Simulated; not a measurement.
Input:

Input:
```yaml
crystal:
  periodic: [false, false, false]
  atoms:
    - {symbol: As, position_ang: [-0.14653518, -0.20555075, 0.32176302]}
    - {symbol: F, position_ang: [1.33592544, -0.37212610, -0.58230773]}
    - {symbol: F, position_ang: [-0.79862979, 1.12581217, -0.59749001]}
basis:
  gaussian:
    orbitals: aug-cc-pVDZ
magnetization: {spin_polarized: true, initial_magnetization: 1}
correlation: {method: ccsd_t, electrons: outside_noble_gas}
```

Q: Predict the final energy.

A: -2433.63798 Eh (CCSD(T)/aug-cc-pVDZ). The basis has 82 functions.

It need not be the lowest isomer of its formula.
